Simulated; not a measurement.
Values are calculated unless marked as measured or tabulated.
Valence configurations of Ac II (all share [Rn]). Level of theory: scalar-relativistic Kohn-Sham, PBEsol, spin-unpolarised, spherical densities, finite nucleus; Fermi nuclear charge, rms radius 5.6697 fm (a radial shooting solver on a logarithmic mesh with Libxc functionals). Energies are relative to 7s2; eigenvalues in eV.

valence      E (eV)   e(5f)   e(6d)   e(7p)   e(7s)
7s2           0.000       -       -       -  -9.311
6d0.5 7s1.5   0.546       -  -7.868       -  -9.007
6d1 7s1       1.135       -  -7.480       -  -8.702
6d1.5 7s0.5   1.763       -  -7.098       -  -8.396
7s1.5 7p0.5   1.888       -       -  -5.880  -9.666
6d2           2.428       -  -6.725       -       -
5f1 7s1       3.519  -3.807       -       -  -8.221
7s1 7p1       3.785       -       -  -6.190  -9.992
5f2           8.346  -2.605       -       -       -

NIST lists [Rn] 7s2 as the ground configuration; this level of theory agrees among the configurations tried. The energies are those of spherical spin-averaged densities, not of single terms.

Time and hardware: 9 timed runs behind this took 0.15 to 0.21 s of wall time each (median 0.16 s), on one thread of Arm Neoverse V2. The hosts were shared with other jobs.
